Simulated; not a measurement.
Neutral cadmium, configuration [Kr] 4d10 5s2 (the NIST ground configuration). Method: Dirac Kohn-Sham, PBE, spin-unpolarised, spherical densities, point nucleus; computed with a radial shooting solver on a logarithmic mesh with Libxc functionals.

Normalised radial functions P(r) = r R(r) (large component), r in bohr:

r          3d5/2    4p3/2    5s1/2
0.002251  0.0000   0.0028   0.0268
0.002621  0.0001   0.0037   0.0304
0.003051  0.0001   0.0050   0.0342
0.003552  0.0001   0.0066   0.0384
0.004168  0.0002   0.0089   0.0432
0.004853  0.0003   0.0118   0.0480
0.005649  0.0005   0.0157   0.0530
0.006577  0.0008   0.0207   0.0581
0.007656  0.0013   0.0272   0.0630
0.008913  0.0020   0.0355   0.0676
0.01046   0.0031   0.0469   0.0716
0.01218   0.0047   0.0607   0.0743
0.01418   0.0072   0.0779   0.0754
0.0165    0.0109   0.0993   0.0742
0.01921   0.0164   0.1253   0.0700
0.02237   0.0246   0.1564   0.0623
0.02625   0.0374   0.1946   0.0496
0.03056   0.0552   0.2357   0.0327
0.03557   0.0806   0.2799   0.0112
0.04141   0.1163   0.3249  -0.0146
0.04821   0.1658   0.3666  -0.0432
0.05657   0.2370   0.4005  -0.0738
0.06586   0.3271   0.4155  -0.0997
0.07667   0.4428   0.4047  -0.1179
0.08926   0.5866   0.3592  -0.1236
0.1039    0.7582   0.2723  -0.1122
0.121     0.9535   0.1413  -0.0810
0.142     1.1739  -0.0381  -0.0273
0.1653    1.3804  -0.2314   0.0376
0.1924    1.5623  -0.4196   0.1051
0.224     1.6944  -0.5664   0.1600
0.2607    1.7527  -0.6327   0.1857
0.3035    1.7199  -0.5864   0.1691
0.3562    1.5832  -0.4004   0.1010
0.4147    1.3691  -0.1068  -0.0030
0.4828    1.1013   0.2575  -0.1232
0.562     0.8173   0.6282  -0.2283
0.6543    0.5550   0.9353  -0.2867
0.7678    0.3313   1.1269  -0.2723
0.8939    0.1804   1.1567  -0.1807
1.041     0.0864   1.0524  -0.0279
1.211     0.0358   0.8592   0.1572
1.41      0.0126   0.6327   0.3412
1.642     0.0037   0.4205   0.4951
1.927     0.0008   0.2439   0.6036
2.243     0.0001   0.1294   0.6474
2.611     0.0000   0.0605   0.6350
3.04      0.0000   0.0246   0.5754
3.539     0.0000   0.0085   0.4831
4.12      0.0000   0.0024   0.3755
4.835     0.0000   0.0005   0.2643
5.628     0.0000   0.0001   0.1732
6.552     0.0000   0.0000   0.1027
7.628     0.0000   0.0000   0.0542
8.88      0.0000   0.0000   0.0251
10.34     0.0000   0.0000   0.0100
12.13     0.0000   0.0000   0.0032
14.12     0.0000   0.0000   0.0009
16.44     0.0000   0.0000   0.0002

3d5/2: eigenvalue -390.46 eV, 0 radial nodes, <r> = 0.336 bohr, 90 % of the charge inside 0.531 bohr. 4p3/2: eigenvalue -65.129 eV, 2 radial nodes at r = 0.138, 0.434 bohr, <r> = 0.970 bohr, 90 % of the charge inside 1.43 bohr. 5s1/2: eigenvalue -5.660 eV, 4 radial nodes at r = 0.0381, 0.152, 0.413, 1.07 bohr, <r> = 2.90 bohr, 90 % of the charge inside 4.42 bohr.

The calculation behind this took 0.19 s of wall time on one thread (processor not recorded).
